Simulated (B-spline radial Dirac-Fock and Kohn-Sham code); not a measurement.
**Compton profile of Cf²⁺**

System: Cf²⁺, configuration [Rn] 5f10, inside a Watson sphere of charge -2 and radius 3 Å (a model of the Madelung potential; inside it an electron's potential energy is raised by 9.6 eV).

Method: the impulse approximation on relativistic Hartree-Fock (Dirac-Fock) wave functions, averaged over the configuration. Computed with a radial B-spline solver. pz is in atomic units of momentum; subshell profiles are per electron, for a selection of subshells; open shells are spread over both j values by their weights.

```
  pz   J total   J 3d5/2   J 5p3/2   J 5d3/2   J 6p3/2
0.64     9.176    0.0233     0.152     0.126     0.352
0.93     8.339    0.0233     0.150     0.126     0.253
 1.3     7.250    0.0233     0.143     0.125     0.125
 1.9     6.024    0.0233     0.121     0.118    0.0290
 2.8     4.729    0.0233    0.0716    0.0911    0.0172
 4.1     3.167    0.0233    0.0226    0.0414   0.00816
 5.9     2.146    0.0232    0.0119   0.00904   0.00181
 8.6     1.462    0.0226   0.00710   0.00543   0.00125
  12    0.8823    0.0206   0.00155   0.00269  0.000253
  18    0.4231    0.0139   0.00104  0.000432  0.000155
  26    0.1954   0.00587  0.000186  0.000350  2.82e-05
  38   0.07823   0.00124  8.83e-05  0.000110  1.27e-05
  55   0.02899  0.000145  4.50e-05  1.52e-05  6.55e-06
  80   0.01039  1.00e-05  9.22e-06  1.24e-06  1.34e-06
 120  0.003344    < 1e-6    < 1e-6    < 1e-6    < 1e-6
```

Task: What is the peak value J(0), and which subshell contributes most to it?

Result: J(0) = 9.920. The 6p3/2 subshell gives the largest part, 16 %.

Mean momentum ⟨p⟩ by subshell (a.u.): 1s1/2 127, 2s1/2 44.8, 2p1/2 57.8, 2p3/2 44.5, 3s1/2 21.9, 3p1/2 26.1, 3p3/2 22.1, 3d3/2 26.5, 3d5/2 25.4, 4s1/2 11.8, 4p1/2 13.3, 4p3/2 11.7, 4d3/2 13.2, 4d5/2 12.7, 4f5/2 14.0, 4f7/2 13.8, 5s1/2 6.04, 5p1/2 6.51, 5p3/2 5.73, 5d3/2 5.87, 5d5/2 5.64, 5f5/2 4.51, 5f7/2 4.36, 6s1/2 2.50, 6p1/2 2.54, 6p3/2 2.08.
